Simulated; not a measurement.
Ds I, configuration [Rn] 5f14 6d9 7s1 (a chosen configuration; the ground configuration is not known).

All-electron calculation, scalar-relativistic Kohn-Sham, r2SCAN, spin-polarised, spherical densities, finite nucleus; open shells are filled with parallel spins first (spin-orbit coupling, left out, can overturn this in heavy ions); meta-GGA in the generalised Kohn-Sham scheme; Fermi nuclear charge, rms radius 6.05 fm (estimated from 0.836 A^(1/3) + 0.57 fm). Program: a radial shooting solver on a logarithmic mesh with Libxc functionals.

Energy parts (eV):
part                       energy
total                 -1215806.07
kinetic                1584237.65
electron-nucleus      -3218215.86
Hartree                 436100.21
exchange-correlation    -17928.06

Orbitals (lengths in bohr, moments of r in powers of bohr):
\begin{tabular}{lrrrrr}
orbital & occ. & eigenvalue (eV) & <r^2> & <r> & <r^4> \\ \hline
1s up & 1 & -183101.6 & 0.0001500 & 0.01016 & 6.992e-08 \\
1s down & 1 & -183101.6 & 0.0001500 & 0.01016 & 6.992e-08 \\
2s up & 1 & -36979.80 & 0.002184 & 0.04261 & 8.616e-06 \\
2s down & 1 & -36979.75 & 0.002184 & 0.04261 & 8.616e-06 \\
2p up & 3 & -28144.63 & 0.002233 & 0.04255 & 0.00001010 \\
2p down & 3 & -28144.59 & 0.002233 & 0.04255 & 0.00001010 \\
3s up & 1 & -9873.663 & 0.01417 & 0.1110 & 0.0003056 \\
3s down & 1 & -9873.647 & 0.01417 & 0.1110 & 0.0003056 \\
3p up & 3 & -7504.730 & 0.01679 & 0.1201 & 0.0004421 \\
3p down & 3 & -7504.714 & 0.01679 & 0.1201 & 0.0004421 \\
3d up & 5 & -6005.180 & 0.01432 & 0.1108 & 0.0003559 \\
3d down & 5 & -6005.147 & 0.01432 & 0.1108 & 0.0003559 \\
4s up & 1 & -2793.915 & 0.06340 & 0.2370 & 0.005723 \\
4s down & 1 & -2793.870 & 0.06340 & 0.2370 & 0.005723 \\
4p up & 3 & -2025.377 & 0.07935 & 0.2644 & 0.009099 \\
4p down & 3 & -2025.339 & 0.07935 & 0.2644 & 0.009099 \\
4d up & 5 & -1451.960 & 0.08570 & 0.2731 & 0.01111 \\
4d down & 5 & -1451.912 & 0.08570 & 0.2731 & 0.01111 \\
4f up & 7 & -912.1636 & 0.07806 & 0.2601 & 0.01029 \\
4f down & 7 & -912.1164 & 0.07806 & 0.2601 & 0.01029 \\
5s up & 1 & -706.3445 & 0.2484 & 0.4715 & 0.08552 \\
5s down & 1 & -706.2385 & 0.2484 & 0.4715 & 0.08553 \\
5p up & 3 & -454.1318 & 0.3301 & 0.5426 & 0.1533 \\
5p down & 3 & -454.0387 & 0.3301 & 0.5426 & 0.1533 \\
5d up & 5 & -247.0622 & 0.4267 & 0.6138 & 0.2677 \\
5d down & 5 & -246.9652 & 0.4267 & 0.6138 & 0.2676 \\
5f up & 7 & -56.5314 & 0.6617 & 0.7521 & 0.7590 \\
5f down & 7 & -56.3774 & 0.6597 & 0.7512 & 0.7510 \\
6s up & 1 & -119.7686 & 1.070 & 0.9794 & 1.624 \\
6s down & 1 & -119.5194 & 1.067 & 0.9781 & 1.609 \\
6p up & 3 & -54.1604 & 1.719 & 1.237 & 4.384 \\
6p down & 3 & -53.5880 & 1.697 & 1.230 & 4.239 \\
6d up & 5 & -6.3708 & 4.420 & 1.932 & 37.36 \\
6d down & 4 & -5.1457 & 4.435 & 1.927 & 39.34 \\
7s up & 1 & -8.8862 & 7.690 & 2.604 & 92.89 \\
7s down & 0 & -7.1178 & 8.203 & 2.678 & 110.0 \\
\end{tabular}

The highest occupied level is 6d down at -5.146 eV. The configuration is held as typed, so some empty levels lie below it. The spin density at the nucleus is 1305 e/bohr^3 (1s 6, 2s -2, 3s 3, 4s 4, 5s 2, 6s -34, 7s 1325). Summed over all electrons, <r^2> = 78.75 bohr^2, which gives a Langevin (diamagnetic) susceptibility term of -62.4 x 10^-6 cm^3/mol. The electron density at the nucleus is 3.361e+07 e/bohr^3 (large components only).

Time and hardware: the run behind this took 0.37 s on one thread (processor not recorded).
